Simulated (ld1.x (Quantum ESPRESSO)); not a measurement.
**Pseudopotential generation for iron: TM, PBE, scalar-relativistic.**

Input for ld1.x (Quantum ESPRESSO) 7.5:

```
&input
   title='Fe', zed=26., rel=1, dft='PBE', iswitch=3,
   config='[Ar] 3d7 4s1 4p0',
   nld=3, rlderiv=3.50, eminld=-2.0, emaxld=5.0, deld=0.02
 /
 &inputp
   pseudotype=2, tm=.true., lloc=0,
   nlcc=.true.,
   file_pseudopw='Fe.UPF', file_wfcaegen='ae.wfc', file_wfcncgen='nc.wfc', file_beta='beta', file_chi='chi'
 /
3
4P  2  1   0.00   0.00  3.20  3.20  0.0
3D  3  2   7.00   0.00  1.55  1.55  0.0
4S  1  0   1.00   0.00  1.95  1.95  0.0
 &test
   configts(1)='3d7 4s1 4p0'
 /
```

Command:

```bash
ld1.x < Fe.in > Fe.out
```

The program printed (shortened: banner, matrices, multipoles, cross overlaps and the repeated all-electron block are left out):

```
[... start of the log left out ...]
     s(1S/1S) =  1.000000  <r> =   0.0585  <r2> =    0.0046  r(max) =   0.0385
     s(2S/2S) =  1.000000  <r> =   0.2669  <r2> =    0.0841  r(max) =   0.2213
     s(2P/2P) =  1.000000  <r> =   0.2355  <r2> =    0.0682  r(max) =   0.1790
     s(3S/3S) =  1.000000  <r> =   0.8143  <r2> =    0.7666  r(max) =   0.6990
     s(3P/3P) =  1.000000  <r> =   0.8648  <r2> =    0.8849  r(max) =   0.7167
     s(3D/3D) =  1.000000  <r> =   1.2744  <r2> =    2.3368  r(max) =   0.7257
     s(4S/4S) =  1.000000  <r> =   3.2052  <r2> =   12.0768  r(max) =   2.5330
     s(4P/4P) =  1.000000  <r> =   5.1768  <r2> =   32.7389  r(max) =   3.7788

     ------------------------ End of All-electron run ------------------------

     --------------------- Generating NC pseudopotential ---------------------

      Generating local pot.: lloc=0, matching radius rcloc =   1.9500

      Computing core charge for nlcc:

       r > 0.79 : true rho core
       r < 0.79 : rho core = a sin(br)/r    a=  17.52  b=   2.86

      Integrated core pseudo-charge :   8.93

      Wfc   4P  rcut= 3.212  Using Troullier-Martins method

      Wfc   3D  rcut= 1.556  Using Troullier-Martins method

     ------------------- End of pseudopotential generation -------------------

     Computing logarithmic derivative in   3.48397

 %%%%%%%%%%%%%%%%%%%%%%%%%%%%%%%%%%%%%%%%%%%%%%%%%%%%%%%%%%%%%%%%%%%%%%%%%%%%%%
     Error in routine run_pseudo (1):
     Errors in PS-KS equation
 %%%%%%%%%%%%%%%%%%%%%%%%%%%%%%%%%%%%%%%%%%%%%%%%%%%%%%%%%%%%%%%%%%%%%%%%%%%%%%

     stopping ...
```

The run stopped because the pseudo-atom solver did not find the valence states with the expected number of nodes, which is the usual sign of a ghost state.

The run took about 1.2 s on one core of a shared server CPU.
